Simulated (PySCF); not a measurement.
Numbering as in the mapped SMILES `[AlH2:1][C@@H:2]1[C@H:3]2[CH2:4][C@@H:5]12`; H(Xn) means a hydrogen on atom n. Ha(C4) is cis to C2 on the ring; Hb(C4) is trans to C2 on the ring.

Geometry: PBE0-D3(BJ)/def2-SVP; GIAO shifts from PySCF, gas phase, non-relativistic, averaged over equivalent atoms.

At PBE0/def2-TZVP (203 basis functions, 17 s wall time on 1 thread of an Arm Neoverse V1, shared host):
| atoms | δ (ppm) |
| --- | --- |
| Al1 | 203.9 |
| C4 | 38.1 |
| C2 | 35.2 |
| C3/C5 | -0.4 |
| H(Al1) | 5.28 |
| Hb(C4) | 1.61 |
| H(C3)/H(C5) | 1.57 |
| Ha(C4) | 0.55 |
| H(C2) | -0.07 |

Referencing at the same level of theory: AlH4- for $^{27}$Al (σref 488.44); $^{13}$C (σref 186.65), $^{1}$H (σref 31.48) against TMS.

Q: Predict the values at PBE/pcSseg-2 on the same geometry.

A: 
| atoms | δ at PBE/pcSseg-2 | change |
| --- | --- | --- |
| Al1 | 220.9 | +17.0 |
| C4 | 40.4 | +2.3 |
| C2 | 39.5 | +4.3 |
| C3/C5 | 1.0 | +1.4 |
| H(Al1) | 5.28 | +0.00 |
| Hb(C4) | 1.68 | +0.07 |
| H(C3)/H(C5) | 1.56 | -0.01 |
| Ha(C4) | 0.54 | -0.01 |
| H(C2) | 0.08 | +0.15 |

References, each an isolated molecule treated in the same way: $^{27}$Al (σ = 478.43 ppm) against AlH4-; $^{13}$C (σ = 179.39 ppm) and $^{1}$H (σ = 31.18 ppm) vs TMS.

The largest change is at Al1 (aluminium bonded to C, 2 H). Cost: 285 basis functions, 27 s wall time on 1 thread of an AMD EPYC 9R45 96-Core, shared host. The order of the carbon signals is the same at both levels.
